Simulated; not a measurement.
Results of a calculation; reference values are marked as such.
Q: The table gives one normalised radial function P(r) = r R(r) of Bk4+ in [Rn] 5f7 (r in bohr). Level of theory: scalar-relativistic Kohn-Sham, exchange-only PBE, spin-polarised, spherical densities, finite nucleus; open shells are filled with parallel spins first (spin-orbit coupling, left out, can overturn this in heavy ions); Fermi nuclear charge, rms radius 5.82 fm (estimated from 0.836 A^(1/3) + 0.57 fm) (a radial shooting solver on a logarithmic mesh with Libxc functionals).

r          P
0.0005166   0.0000
0.0007001   0.0000
0.0009488   0.0000
0.001276    0.0000
0.001729    0.0000
0.002343    0.0000
0.003175    0.0000
0.004269    0.0000
0.005786    0.0000
0.007841    0.0001
0.01063     0.0002
0.0144      0.0007
0.01936     0.0020
0.02624     0.0055
0.03557     0.0146
0.0482      0.0365
0.06481     0.0825
0.08783     0.1711
0.119       0.3083
0.1613      0.4607
0.2186      0.5280
0.294       0.3834
0.3984     -0.0302
0.5399     -0.5688
0.7317     -0.9485
0.9838     -0.9923
1.333      -0.7772
1.807      -0.4767
2.449      -0.2247
3.319      -0.0757
4.462      -0.0160
6.048      -0.0016

Which n and l does it have? It may be an empty orbital.

A: n = 5, l = 3: the number of nodes gives n - l - 1 = 1, the rise at small r (about r^(l+1), flatter next to the nucleus through relativity) gives l, and the extent must fit the shell. The curve is that of 5f down; the table hardly tells the two spins apart. 5f down (empty): eigenvalue -43.139 eV, 1 radial node at r = 0.391 bohr, <r> = 1.13 bohr, 90 % of the charge inside 1.79 bohr.

The run behind this needed 0.51 s of wall time on one thread of Intel Xeon Platinum 8259CL. The host was shared with other jobs, which can slow a run.
